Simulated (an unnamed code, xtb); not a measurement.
One start, two levels: H8O3Si3 (intended: SMILES O[SiH2]O[SiH2]O[SiH3]), positions of O1 and Si6 exchanged.

```xyz
14

O      0.5969    -2.2124     1.8861
Si    -0.1619     1.9090    -1.6761
O      0.4379     0.2977    -1.5795
Si     0.2522    -0.1897     0.0606
O      0.8189    -1.8051     0.2296
Si    -1.8723     1.9112    -1.5200
H     -2.1901     1.3175    -2.2461
H      0.4368     2.7607    -0.6345
H      0.1984     2.4720    -2.9858
H     -1.1711    -0.1250     0.4374
H      1.0387     0.7019     0.9314
H      1.3817    -1.3102     2.7446
H      1.0629    -3.5891     2.1077
H     -0.8289    -2.1389     2.2445
```
Charge 0, spin multiplicity 1.

With GFN2-xTB as run in xtb the first stationary point (flat minimum, with a mode at 24i cm⁻¹ along which no lower structure was found) lies 721.7 kcal/mol below the start; it ends as a complex of H6O2Si3 + H2O (closest contact O1···H14 1.9 Å); point group C1.

What does PBE0/def2-TZVP, restricted in the unnamed code give from the same start?

A different structure: the first stationary point (very flat minimum (lowest mode 13 cm⁻¹; its symmetry is not resolved)) lies 513.6 kcal/mol below the start; it ends as a complex of H6O2Si3 + H2O (closest contact O1···H13 1.8 Å); point group C1.
Bond lengths (Å): O1–H12 0.960, O1–H14 0.960, Si2–O3 1.696, Si2–Si6 2.380, Si2–H8 1.490, Si2–H9 1.490, O3–Si4 1.618, Si4–O5 1.606, Si4–H10 1.643, Si4–H11 1.483, O5–H13 0.976, Si6–H7 1.525, Si6–H10 1.662; angles (°): H12–O1–H14 106.5, O3–Si2–Si6 101.0, O3–Si2–H8 106.7, O3–Si2–H9 109.4, Si6–Si2–H8 117.7, Si6–Si2–H9 114.6, H8–Si2–H9 106.8, Si2–O3–Si4 110.0, O3–Si4–O5 114.6, O3–Si4–H10 110.5, O3–Si4–H11 111.7, O5–Si4–H10 112.7, O5–Si4–H11 111.2, H10–Si4–H11 94.4 (the first ones only); closest contact between the pieces: O1···H13 1.77. PBE0: Another start of this set ends 86.3 kcal/mol lower at this level (the intended structure, SMILES O[SiH2]O[SiH2]O[SiH3]; C1).
PBE0: Distances between the pieces and their soft modes are only loosely converged. Bonds are judged by distance (1.2 times the sum of covalent radii, 1.32 for bridging hydrogen, 1.5 where pieces are held stiffly; atoms across a flat four-ring of two O, N, S or halogen bridges, and doubly bridged s-block atoms, are not joined).
